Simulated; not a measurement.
Mt I, configuration [Rn] 5f14 6d7 7s2 (a chosen configuration; the ground configuration is not known).

Calculated with a radial shooting solver on a logarithmic mesh with Libxc functionals: Dirac Kohn-Sham, PBE, spin-unpolarised, spherical densities, finite nucleus; open shells fill j = l - 1/2 first; Fermi nuclear charge, rms radius 6.02 fm (estimated from 0.836 A^(1/3) + 0.57 fm).

Energy parts (hartree):
part                        energy
total                  -43950.3703
kinetic                 60893.6124
electron-nucleus      -120013.4015
Hartree                 15834.4693
exchange-correlation     -665.0505

Orbitals (lengths in bohr, moments of r in powers of bohr; <r^-3> diverges for s and p1/2):
orbital  occ.  eigenvalue (hartree)  <r^-3>  small-component weight
1s1/2       2             -6533.338       -                1.92e-01
2s1/2       2             -1309.595       -                4.71e-02
2p1/2       2             -1274.546       -                4.76e-02
2p3/2       4             -932.9266   66680                3.67e-02
3s1/2       2             -347.8848       -                1.65e-02
3p1/2       2             -330.8138       -                1.66e-02
3p3/2       4             -248.7536   17880                1.33e-02
3d3/2       4             -221.8988    3234                1.32e-02
3d5/2       6             -207.3906    2204                1.25e-02
4s1/2       2             -97.55036       -                6.37e-03
4p1/2       2             -89.26675       -                6.29e-03
4p3/2       4             -66.15584    5171                5.04e-03
4d3/2       4             -53.20909   909.8                4.81e-03
4d5/2       6             -49.36735   598.5                4.55e-03
4f5/2       6             -32.34629   161.2                4.20e-03
4f7/2       8             -31.22952   146.8                4.09e-03
5s1/2       2             -24.37937       -                2.36e-03
5p1/2       2             -20.74089       -                2.26e-03
5p3/2       4             -14.28818    1435                1.75e-03
5d3/2       4              -8.97684   225.2                1.51e-03
5d5/2       6              -8.04918   144.8                1.41e-03
6s1/2       2              -4.06201       -                6.59e-04
6p1/2       2              -2.81824       -                5.65e-04
5f5/2       6              -1.89196   27.09                9.68e-04
5f7/2       8              -1.71150   24.12                9.26e-04
6p3/2       4              -1.59244   251.2                3.75e-04
7s1/2       2              -0.29367       -                8.51e-05
6d3/2       4              -0.25894   20.73                1.84e-04
6d5/2       3              -0.17908   11.79                1.52e-04
7p1/2       0              -0.08981       -                4.33e-05

The highest occupied level is 6d5/2 at -4.873 eV. The electron density at the nucleus is 2.675e+07 e/bohr^3.

Time and hardware: the run behind this took 0.25 s of wall time on one thread (processor not recorded).
